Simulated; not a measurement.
Reactions of `CB([SiH3])S`.

Computed with an electronic-structure code on PBE0-D4/def2-TZVP structures; ΔE is electronic, products minus reactants. CCSD(T)/CBS is the MP2 limit (def2-TZVPP, def2-QZVPP) plus CCSD(T) − MP2 in def2-TZVPP, frozen cores. This one scheme is used for every species. Functionals use def2-TZVPP. For Se outer-core shells are correlated without core-valence functions, which leaves a few kJ/mol of doubt a bond. Scalar relativity is left out up to krypton. Each species was taken in one conformer, which may not be the lowest.

| reaction | PBE-D4 (eV) | MP2/CBS(def2) (eV) | CCSD(T)/CBS(def2) (eV) |
| --- | --- | --- | --- |
| `CB([SiH3])S` + H₂ → `CBS` + SiH₄ | -0.23 | -0.34 | -0.35 |
| `CB([SiH3])S` + `N=C[SeH]` → `[SiH3]/N=C\[SeH]` + `CBS` | -0.51 | -0.71 | -0.61 |
| `CB([SiH3])S` + `OC([SiH3])S` → `[SiH3]OC([SiH3])S` + `CBS` | -0.98 | -1.27 | -1.19 |
| `CB([SiH3])S` + `CB1CN1` → `CB1CN1[SiH3]` + `CBS` | -0.70 | -0.98 | -0.90 |
| `CB([SiH3])S` + NH₃ → `CB(N)[SiH3]` + H₂S | -0.36 | -0.36 | -0.40 |
| `CB([SiH3])S` + H₂O → `CB(O)[SiH3]` + H₂S | -0.35 | -0.30 | -0.37 |
| `CB([SiH3])S` + `[CH3][AlH][SH]` → `[CH3][AlH][S][SiH3]` + `CBS` | -0.67 | -0.88 | -0.78 |
| `CB([SiH3])S` + `C[SiH2]N` → `C[SiH2]N[SiH3]` + `CBS` | -0.55 | -0.79 | -0.73 |
| `CB([SiH3])S` + `O[SiH2]F` → `F[SiH2]O[SiH3]` + `CBS` | -0.95 | -1.27 | -1.21 |

Largest T1 diagnostic: 0.014, for `CB([SiH3])S`.

Wall-clock times of runs on species here (2 to 13 atoms): PBE-D4/def2-TZVPP single point (21 runs), 0.1 to 4.8 s each; PBE0-D4/def2-TZVP vibrational analysis (17 runs), 0.15 s to 3.9 min each. They ran on 2 to 4 threads of various AMD EPYC, Arm Neoverse and Intel Xeon processors (where recorded). Some hosts were shared, so the times are rough. The program was a development build.
